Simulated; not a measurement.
Values are calculated unless marked as measured or tabulated.
Orbital eigenvalues (eV) of the californium ion Cf2+, [Rn] 5f10, at several levels of relativity; Dirac values are averaged over j with weights 2j + 1. Spin-unpolarised spherical Kohn-Sham, PBE, point nucleus unless stated (finite: rms radius 5.8435 fm), a radial shooting solver on a logarithmic mesh with Libxc functionals. A level marked "c x" has the speed of light scaled by that factor and shares open shells by 2j + 1; other Dirac levels either fill j = l - 1/2 first or share by 2j + 1.

shell       non-rel.  scalar-rel., finite nucleus  Dirac, 2j+1 shares  Dirac, c x 100  change of magnitude, last against first (%)
4s           -1356.2                      -1778.6             -1774.2         -1356.2                                        0.00
4p           -1213.0                      -1341.7             -1368.7         -1213.0                                        0.00
4d           -945.04                      -940.41             -936.23         -945.04                                        0.00
4f           -571.19                      -529.42             -526.30         -571.18                                        0.00
5s           -303.39                      -415.55             -414.49         -303.40                                        0.00
5p           -245.68                      -276.47             -283.62         -245.68                                        0.00
5d           -143.56                      -140.72             -139.98         -143.56                                        0.00
6s           -50.545                      -70.455             -70.300         -50.546                                        0.00
6p           -34.961                      -38.457             -39.782         -34.962                                        0.00
5f           -24.836                      -18.345             -18.130         -24.835                                        0.00
6d (empty)   -13.842                      -13.114             -13.127         -13.842                                        0.00
7s (empty)   -12.618                      -15.348             -15.380         -12.619                                        0.00

Timing: 4 timed runs behind this took 0.21 to 0.31 s of wall time each, on one thread (processor not recorded).
